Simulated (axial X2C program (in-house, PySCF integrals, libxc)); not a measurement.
# Levels of LvS⁻ by electron attachment to LvS (EOM-EA-CCSD)

Computed with an in-house all-electron X2C program for linear molecules (integrals from PySCF): two-component X2C with atomic mean-field Coulomb and Gaunt terms, Gaussian nuclei, basis Lv dyall-acv3z, S dyall-av3z with contracted cores.

R = 2.531 Å (near the PBE0 minimum at charge 0 of the determinant lowest at the starting distance; the state shown can have its own minimum elsewhere).

Levels of LvS⁻ obtained by attaching an electron to LvS:

| Ω | binding energy (eV) | above lowest (cm⁻¹) | attached spinor | one-particle weight |
| --- | --- | --- | --- | --- |
| 3/2 | 0.881 | 0 | 67% Lv pπ, 14% S pπ, 11% Lv dπ | 0.96 |
| 1/2 | 0.334 | 4412 | 44% Lv sσ, 40% Lv pσ, 9% S pσ | 0.97 |
| 1/2 | -0.559 | 11610 | 74% Lv pπ, 10% Lv sσ | 0.99 |
| 1/2 | -0.875 | 14159 | 36% Lv sσ, 32% Lv pσ, 16% Lv dσ | 0.98 |
| 3/2 | -0.949 | 14754 | 96% Lv pπ | 0.99 |
| 1/2 | -1.378 | 18219 | 55% Lv pσ, 15% S pσ, 15% Lv pπ | 0.98 |
| 1/2 | -2.196 | 24816 | 42% S pσ, 42% Lv dσ | 0.98 |

Negative binding energies belong to unbound states, resonances or levels that the basis set holds; within some tenths of an eV of zero the sign is not settled.

This point took 14 s on 1 thread of Arm Neoverse V2, with other jobs on the host.

Reference electrons by ω block (each with its −ω partner): 1/2: 37, 3/2: 19, 5/2: 8, 7/2: 2. 12 electrons of LvS correlated (inner shells frozen), 92 natural virtual spinors (a truncated set); levels can be off by some tenths of an eV. Roots sought by Ω: (1/2: 5, 3/2: 4, 5/2: 2, 7/2: 1); the list ends where they run out and leaves out roots under 60 % one-particle weight. The solver can skip a root, and states that need a further excitation, which the method places far too high, are missing though they may lie low or lowest. T1 of the reference 0.036 (Lee–Taylor). Number of frozen shells: Lv 6 s, 5 p, 4 d, 2 f; S 2 s, 1 p. Large amplitudes in the reference (orbital relaxation or multireference character) lower the reliability.
